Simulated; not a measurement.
Consider the ligand exchange at a Ga–O bond: `CC[O][Ga]([CH3])[F]` + H–F → `[CH3][Ga]([F])[F]` + `CCO`.

Calculated with an electronic-structure code (gas phase, PBE0-D4/def2-TZVP geometries, no zero-point term in ΔE). CCSD(T)/CBS adds triple-zeta CCSD(T) − MP2 to the extrapolated MP2 energy (def2 sets, frozen cores). This one scheme is used for every species. Functionals use def2-TZVPP. B3LYP here is the variant with VWN-RPA as its local correlation; programs differ in this. For Ga outer-core shells are correlated without core-valence functions, which leaves a few kJ/mol of doubt a bond. Scalar relativity is left out up to krypton. One conformer a species, not always the lowest.

(1) Is it downhill or uphill in electronic energy at CCSD(T)/CBS, and by how much? (Best estimate.)

(2) What do these levels give: PBE-D4, r2SCAN-D4, B3LYP-D4, ωB97M-V, B2PLYP, PBE, r2SCAN, PBE0, B3LYP, MP2/def2-TZVPP, HF/CBS(def2), MP2/CBS(def2)? (Estimate.)

Largest T1 diagnostic among the species: 0.014.

## Answers

(1) Computed: Downhill: ΔE = -19.8 kJ/mol.

(2) The program gave: PBE-D4 -27.5, r2SCAN-D4 -30.2, B3LYP-D4 -27.3, ωB97M-V -30.4, B2PLYP -31.5, PBE -34.3, r2SCAN -32.3, PBE0 -33.8, B3LYP -38.1, MP2/def2-TZVPP -19.7, HF/CBS(def2) -45.7, MP2/CBS(def2) -17.3 kJ/mol.

In def2-TZVPP, CCSD(T) changes the Hartree–Fock value by +21.7 kJ/mol (the triples alone add +3.0 kJ/mol) and MP2 changes it by +24.3 kJ/mol. The D4 term adds +10.9 kJ/mol with B3LYP and +6.2 kJ/mol with PBE0; it sums over pairs of atoms, weighted by their polarisabilities, and B3LYP, whose exchange is more repulsive, gets the larger term.

Wall-clock times of runs on species here (2 to 14 atoms): PBE0-D4/def2-TZVPP single point (4 runs), 0.15 to 3.3 s each on 2 to 4 threads, plus one NVIDIA H100 GPU for one of the runs; PBE0-D4/def2-TZVP vibrational analysis (3 runs), 1.2 to 89 s each on 2 to 4 threads. The processor was AMD EPYC 7R13 (where recorded). Some hosts and some GPUs were shared, so the times are rough. The program was a development build.
